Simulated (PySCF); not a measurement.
**Substituent chemical shifts**

Parent skeleton `[CH3:1][O+:2]([CH3:3])[AlH3-:4]`; one hydrogen on atom 4 is replaced by X. Hydrogens on one atom are averaged.

A single conformation, isolated molecule, equivalent nuclei averaged, no relativistic terms. NMR shieldings at PBE0/pcSseg-1/GIAO; coordinates at the PBE0-D3(BJ)/def2-SVP level; PySCF.

Scale: TMS for $^{13}$C (184.41 ppm), $^{1}$H (31.27 ppm); $^{17}$O (334.56 ppm) against H2O; $^{27}$Al (489.28 ppm) against AlH4- (reference shieldings calculated alike).

Parent (X = H): C1/C3 62.8, O2 -0.8, Al4 91.1, H(C1)/H(C3) 3.56, H(Al4) 4.19 ppm. Effects are Δδ = δ(X) − δ(H), positive for deshielding.

Problem. Order these by the shift of H(Al4), most shielded first.
A. X = OSiMe3
B. X = Ph
C. X = isopropenyl
D. X = tBu

Solution. A (-0.27 ppm), D (-0.08 ppm), C (+0.06 ppm), B (+0.34 ppm).

Experimental scales use liquid or dissolved standards, which lie at an offset from isolated H2O (liquid H2O: subtract about 36 ppm).

Cost: 5 timed runs behind this (PBE0/pcSseg-1 NMR shielding; inputs of 13 to 26 atoms) needed 8.4 s to 2.1 min of wall time each (median 40 s), on one thread of various Arm Neoverse processors. The hosts were shared with other jobs.
